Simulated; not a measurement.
The numbers below are computed, except where a source is named.
The mendelevium ion Md3+, 98 electrons, occupied as [Rn] 5f12. Level of theory: scalar-relativistic Kohn-Sham, Slater X-alpha with alpha = 0.958, spin-polarised, spherical densities, point nucleus; open shells are filled with parallel spins first (spin-orbit coupling, left out, can overturn this in heavy ions) (a radial shooting solver on a logarithmic mesh with Libxc functionals).

Normalised radial functions P(r) = r R(r), r in bohr:

```
   r/bohr * 5d down, o 6s up, + 5f up (the largest magnitude, 1.37, reaches the edge; | marks zero, & curves that meet)
0.0007712                             & o
0.0008907                             & o
 0.001029                             & o
 0.001188                             & o
 0.001372                             & o
 0.001584                             & o
 0.001845                             &  o
  0.00213                             &  o
  0.00246                             &  o
 0.002841                             &  o
 0.003281                             &  o
  0.00379                             &  o
 0.004412                             &  o
 0.005095                             &  o
 0.005884                             &  o
 0.006795                             &  o
 0.007848                             & o
 0.009063                             & o
  0.01055                             &o
  0.01219                             &*
  0.01407                            o+*
  0.01625                           o +*
  0.01877                          o  + *
  0.02185                          o  + *
  0.02524                         o   +  *
  0.02914                         o   +   *
  0.03366                         o   +    *
  0.03887                         o   |+    *
  0.04489                           o |+      *
  0.05226                             o+       *
  0.06036                             | &       *
   0.0697                             |  +o      *
   0.0805                             |   + o    *
  0.09297                             |    +o   *
   0.1074                             |    o+*
    0.125                             |  &    +
   0.1444                           *o|         +
   0.1667                     *  o    |          +
   0.1925                 *   o       |           +
   0.2223              *     o        |          +
   0.2589              *        o     |        +
   0.2989                  *         o|     +
   0.3452                          *  |+    o
   0.3987                         +   |     *    o
   0.4605                   +         |           o  *
   0.5318              +              |         o            *
   0.6191          +                  | o                        *
    0.715        +             o      |                          *
   0.8257       +      o              |                      *
   0.9536         &                   |                 *
    1.101       o   +                 |            *
    1.272         o    +              |       *
    1.481             o    +          |   *
     1.71                 o   +       | *
    1.975                      o+     |*
    2.281                         &   *
    2.634                           & *
    3.042                            &*
    3.541                            +&
     4.09                             &
    4.723                             &
```

5d down: eigenvalue -181.57 eV, 2 radial nodes at r = 0.137, 0.365 bohr, <r> = 0.720 bohr, 90 % of the charge inside 1.04 bohr. 6s up: eigenvalue -98.888 eV, 5 radial nodes at r = 0.0128, 0.0539, 0.139, 0.303, 0.643 bohr, <r> = 1.19 bohr, 90 % of the charge inside 1.69 bohr. 5f up: eigenvalue -43.652 eV, 1 radial node at r = 0.359 bohr, <r> = 0.987 bohr, 90 % of the charge inside 1.55 bohr.

Run time: the calculation behind this took 0.41 s (wall time) on one thread (processor not recorded).
